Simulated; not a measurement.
Two isomers of C2H8OSSi: A = `[SiH3]OCCS`, B = `CSC[SiH2]O`.

Calculated with an electronic-structure code (gas phase, PBE0-D4/def2-TZVP geometries, no zero-point term in ΔE). CCSD(T)/CBS is the MP2 limit (def2-TZVPP, def2-QZVPP) plus CCSD(T) − MP2 in def2-TZVPP, frozen cores. Functionals use def2-TZVPP. Each species was taken in one conformer, which may not be the lowest.

Question: Which isomer does CCSD(T)/CBS put lower? Give the gap. (Estimate.)

Answer: The calculation gave: B, by 19.7 kcal/mol.

Question: Give E(B) − E(A) in kcal/mol with PBE-D4, MP2/def2-TZVPP, r2SCAN-D4, B2PLYP, LDA (SPW92), CCSD/def2-TZVPP, PBE0-D4. (Best estimate.)

Answer: Computed: PBE-D4 -20.7, MP2/def2-TZVPP -20.3, r2SCAN-D4 -20.2, B2PLYP -18.1, LDA (SPW92) -20.0, CCSD/def2-TZVPP -17.3, PBE0-D4 -20.3. None reverses the order clearly.

Question: Does the order hold for the free energy at 298.15 K (harmonic terms from PBE0-D4)? (An estimate is asked.)

Answer: the program gave: Yes: G(B) − G(A) = -18.1 kcal/mol, for one conformer each. Modes under 60 cm⁻¹, often nearly free rotors, make the harmonic entropy too high.

Largest T1 diagnostic: 0.011.

The D4 term adds −1.6 kcal/mol with B3LYP and −0.8 kcal/mol with PBE0; it sums over pairs of atoms, weighted by their polarisabilities, and B3LYP, whose exchange is more repulsive, gets the larger term. In def2-TZVPP, CCSD(T) changes the Hartree–Fock value by −5.0 kcal/mol (the triples alone add −0.8 kcal/mol) and MP2 changes it by −7.2 kcal/mol.

B3LYP here is the variant with VWN-RPA as its local correlation; programs differ in this.

Wall times of runs on species here (13 atoms): PBE-D4/def2-TZVPP single point (2 runs), 3.4 to 3.7 s each; r2SCAN-D4/def2-TZVPP single point (2 runs), 6.5 to 7.5 s each; PBE0-D4/def2-TZVP relaxation (2 runs), 37 to 76 s each; CCSD(T)/def2-TZVPP single point (2 runs), 4.8 to 5.9 min each. They ran on 4 threads of Arm Neoverse V1 (where recorded). Some hosts were shared, and the program was a development build.
